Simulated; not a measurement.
A set of 12 reactions (ligand exchange), with CCSD(T)/CBS values in kJ/mol:

```csv
reaction,ΔE
`BC([SiH3])=S` + `BCO` → `BCO[SiH3]` + `BC=S`,-70.5
`B[Se][SiH2]F` + `C[SiH2]O` → `C[SiH2]O[SiH2]F` + `B[SeH]`,-74.6
`CN([SiH2]O)[SiH2]Cl` + `[NH2][GeH2][OH]` → `O[SiH2][NH][GeH2][OH]` + `CN[SiH2]Cl`,-21.4
`[GaH2][NH]B1CS1` + `C=N` → `C=[N][GaH2]` + `NB1CS1`,29.2
`[OH][Sc]([OH])[O][SiH3]` + `[OH][Hf]([Cl])([Cl])[Cl]` → `[SiH3][O][Hf]([Cl])([Cl])[Cl]` + `[OH][Sc]([OH])[OH]`,4.5
`[SiH3][SiH2]CC=S` + `BN` → `BN[SiH2][SiH3]` + `CC=S`,-29.4
`CC(=S)[NH][AlH2]` + HCl → `[AlH2][Cl]` + `CC(N)=S`,-74.9
`CN([SiH2]O)[SiH2]Cl` + H–F → `F[SiH2]Cl` + `CN[SiH2]O`,-69.2
`OC(O)[SiH2][SiH3]` + H₂Te → `[SiH3][SiH2][TeH]` + `OCO`,-95.9
`[GaH2][AsH2]` + `C[SeH]` → `C[Se][AsH2]` + `[GaH3]`,34.1
`B[TeH]` + PH₃ → `P[TeH]` + BH₃,54.3
`[F][In]([F])[SH]` + `CCO` → `CC[O][In]([F])[F]` + H₂S,68.3
```

Gas-phase electronic energies from the program, PBE0-D4/def2-TZVP geometries. CCSD(T)/CBS adds triple-zeta CCSD(T) − MP2 to the extrapolated MP2 energy (def2 sets, frozen cores). This one scheme is used for every species. DFT in def2-TZVPP. B3LYP here is the variant with VWN-RPA as its local correlation; programs differ in this. Elements past krypton have def2 core potentials. For As, Ga, Ge, Hf, In, Sc, Se, Te outer-core shells are correlated without core-valence functions, which leaves a few kJ/mol of doubt a bond. Scalar relativity is left out up to krypton. Each species was taken in one conformer, which may not be the lowest. Close contacts that the SMILES don't draw, and that count in the energies: S···B 2.10 Å in `BC([SiH3])=S`; O···B 1.68 Å in `BCO`; S···B 2.17 Å in `BC=S`.

(1) Give the mean, mean absolute and largest difference (level minus CCSD(T)/CBS, kJ/mol) for: PBE0-D4, ωB97X-V, ωB97M-V, B2PLYP, PBE0, B3LYP, HF/def2-TZVPP, MP2/def2-TZVPP, SCS-MP2/def2-TZVPP, CCSD(T)/def2-TZVPP, HF/def2-QZVPP, MP2/def2-QZVPP, HF/CBS(def2), MP2/CBS(def2). (An estimate is asked.)

The largest T1 diagnostic in the set is 0.021, for `BC=S` (customary mark 0.02).

CCSD(T)/CBS is a level of theory with its own doubt, and the functionals carry their triple-zeta basis error, so these figures describe this set and don't rank the functionals.

## Answers

(1) The program gave:
```json
{"level": "PBE0-D4", "mean": "2.2", "mean absolute": "5.0", "largest": "13.0"}
{"level": "ωB97X-V", "mean": "-1.6", "mean absolute": "3.6", "largest": "8.8"}
{"level": "ωB97M-V", "mean": "-0.4", "mean absolute": "3.6", "largest": "9.7"}
{"level": "B2PLYP", "mean": "-3.5", "mean absolute": "5.1", "largest": "-15.3"}
{"level": "PBE0", "mean": "0.5", "mean absolute": "6.1", "largest": "15.7"}
{"level": "B3LYP", "mean": "-5.3", "mean absolute": "8.0", "largest": "-24.8"}
{"level": "HF/def2-TZVPP", "mean": "-12.5", "mean absolute": "15.9", "largest": "-51.9"}
{"level": "MP2/def2-TZVPP", "mean": "1.1", "mean absolute": "2.4", "largest": "5.3"}
{"level": "SCS-MP2/def2-TZVPP", "mean": "-1.7", "mean absolute": "2.7", "largest": "-6.2"}
{"level": "CCSD(T)/def2-TZVPP", "mean": "1.3", "mean absolute": "2.9", "largest": "7.5"}
{"level": "HF/def2-QZVPP", "mean": "-13.4", "mean absolute": "16.5", "largest": "-53.8"}
{"level": "MP2/def2-QZVPP", "mean": "0.1", "mean absolute": "2.2", "largest": "-6.9"}
{"level": "HF/CBS(def2)", "mean": "-13.5", "mean absolute": "16.6", "largest": "-54.1"}
{"level": "MP2/CBS(def2)", "mean": "-0.2", "mean absolute": "3.2", "largest": "-9.8"}
```

Wall times of runs on species here (2 to 14 atoms): PBE0-D4/def2-TZVPP single point (47 runs), 0.15 to 6.5 s each on 2 to 4 threads, plus one NVIDIA H100 GPU for 3 of the runs; B97M-V/def2-TZVPP single point (40 runs), 0.45 to 19 s each on 2 to 4 threads, plus one NVIDIA H100 GPU for one of the runs; wB97M-V/def2-TZVPP single point (47 runs), 0.55 to 22 s each on 2 to 4 threads, plus one NVIDIA H100 GPU for 3 of the runs; MP2/def2-QZVPP single point (31 runs), 4.7 to 52 s each on 2 to 4 threads, plus one NVIDIA H100 GPU for 4 of the runs; CCSD(T)/def2-TZVPP single point (47 runs), 0.25 s to 9.4 min each on 2 to 4 threads, plus one NVIDIA H100 GPU for 4 of the runs; PBE0-D4/def2-TZVP vibrational analysis (40 runs), 1.2 s to 4.7 min each on 2 to 4 threads, plus one NVIDIA H100 GPU for 2 of the runs. They ran on various AMD EPYC, Arm Neoverse and Intel Xeon processors (where recorded). Some hosts and some GPUs were shared, and the program was a development build.
